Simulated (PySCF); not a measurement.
Family: para-carborane with X on both carbons. Isolated molecules, 0 K electronic values unless said otherwise. Each species was relaxed from one start; no search for lower structures was made at this level. All members: neutral, multiplicity 1. Level: CAM-B3LYP-D3(BJ)/def2-SVP // PBE0-D3(BJ)/def2-SVP (PySCF), beside PBE-D3(BJ)/def2-SVP // PBE0-D3(BJ)/def2-SVP (PySCF) at the same geometries.  Orbital energies are measured against the vacuum level.

```csv
species,"HOMO, PBE (eV)","HOMO, CAM-B3LYP-D3(BJ) (eV)"
"1,12-(CN)2-para-carborane",-8.59,-11.19
"1,12-H2-para-carborane",-7.85,-10.29
"1,12-(ethynyl)2-para-carborane",-6.96,-9.41
"1,12-(SH)2-para-carborane",-6.16,withheld
"1,12-(NH2)2-para-carborane",-6.06,-8.84
```

### Question
Fit y = a + b·x, y being the HOMO at the first level, to the 4 complete rows by least squares, with x = the PBE value in eV. Give a, b and the rms residual, and predict the withheld value.

### Answer
Means of the 4 rows: x̄ = -7.365, ȳ = -9.9325 eV. Σ(x − x̄)² = 3.6029 and Σ(x − x̄)(y − ȳ) = 3.3511, so b = 0.930 and a = ȳ − b·x̄ = -3.083 eV. The rms residual is 0.121 eV. At x = -6.16 the line gives -8.81 eV. The run for 1,12-(SH)2-para-carborane gave -8.70 eV, so the line is off by 0.11 eV, within twice the rms residual.

Codes: PySCF.
